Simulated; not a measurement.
Harmonic frequencies (cm⁻¹) at PBE0-D4/def2-TZVP from the program: 134, 200, 231, 378, 624, 640, 724, 739, 742, 834, 909, 924, 964, 2161, 2226, 2270, 3464, 3925.

Each molecule was computed in one conformer, which needn't be the lowest.

Which molecule is it?
A. `C#CO[SiH3]`
B. `C#C[SiH2]O`
C. `OC#C[SiH3]`
D. `O=C1C[SiH2]1`

B.

Wall times of runs on species here: PBE0-D4/def2-TZVP vibrational analysis (4 runs), 81 s to 1.7 min each. They ran on 2 to 4 threads of Arm Neoverse V1 or Arm Neoverse V2 (where recorded). Some shared hosts; development build.
